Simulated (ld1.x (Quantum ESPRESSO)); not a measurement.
# fermium: TM pseudisation with PBE, fully relativistic reference atom.

```json
{
  "Element": "fermium (Fm)",
  "Generator": "ld1.x (Quantum ESPRESSO) 7.5",
  "Type": "norm-conserving Troullier–Martins (Kleinman–Bylander form)",
  "Functional": "PBE",
  "Relativity": "fully relativistic",
  "Frozen core": "[Xe] 4f14 5d10",
  "Valence charge": "22",
  "Reference configuration": "5f11 6s2 6p6 6d1 7s2 7p0",
  "Partial waves": "6s (bound): rc 1.20 bohr; 6p (bound): rc 2.25 bohr; 6d (bound): rc 3.05 bohr; 5f (bound): rc 0.75 bohr",
  "Local potential": "all-electron potential smoothed inside 1.20 bohr (lloc = -1)",
  "Core correction": "Bessel-smoothed model core inside 0.75 bohr"
}
```

Open shells are filled in proportion to 2j + 1 (rel_dist='average').

Occupied shells without a wave of their own: 7s. They enter only through the test configuration that unscreens the potential, and ld1.x also counts them in the model core charge.

Does this generation succeed?

No. ld1.x (Quantum ESPRESSO) 7.5 stopped with "run_pseudo: Errors in PS-KS equation": the pseudo-atom solver did not find the valence states with the expected number of nodes, which is the usual sign of a ghost state. Before that it printed "Warning: n=2, l=0 expected 1 nodes, found 2".

Time and hardware: the run behind this lasted 1.5 s of wall time on one thread (processor not recorded).
